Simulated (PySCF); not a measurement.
# A survey of ¹⁷O NMR shifts

Method: geometry from GFN2-xTB, PBE0/pcSseg-1 with gauge-including orbitals, in PySCF (non-relativistic Hamiltonian, in vacuum, one conformer, fast rotation and ring inversion assumed for equivalent nuclei).

Shieldings were converted by a linear fit to measured shifts: ¹⁷O (scatter 10.7 ppm rms, 12.2 ppm with the 3 outliers that the fit left out vs liquid water, solution or neat liquid). Occasional misses reach two or three times the rms, and more in compound classes unlike the fitted ones.

**Question.** Give the ¹⁷O shifts of `C=C(C)[Si@H]1[SiH2]OC=C1OC`.

**Answer.** 
```json
{"compound": "[CH2:1]=[C:2]([CH3:3])[Si@H:4]1[SiH2:5][O:6][CH:7]=[C:8]1[O:9][CH3:10]", "environment": "O9: ether oxygen", "δ (ppm)": "25.7"}
{"compound": "[CH2:1]=[C:2]([CH3:3])[Si@H:4]1[SiH2:5][O:6][CH:7]=[C:8]1[O:9][CH3:10]", "environment": "O6: oxygen bonded to C, Si, in a 5-membered ring", "δ (ppm)": "11.2"}
```

**Question.** Order these by ¹⁷O shift, lowest first.
A. N[Si@H]([SiH3])C(=O)CC[SiH3]
B. FC(Cl)(Cl)[C@@H]1CO1
C. CC(=S)O[SiH2]CC[SiH3]

**Answer.** B (5.8 ppm, ether oxygen), C (212.6 ppm, oxygen bonded to C, Si), A (656.5 ppm, carbonyl oxygen).

Cost: 4 timed runs behind this (PBE0/pcSseg-1 NMR shielding; inputs of 10 to 22 atoms) took 27 s to 2 min of wall time each, on one thread of various Arm Neoverse processors. The hosts were shared with other jobs.
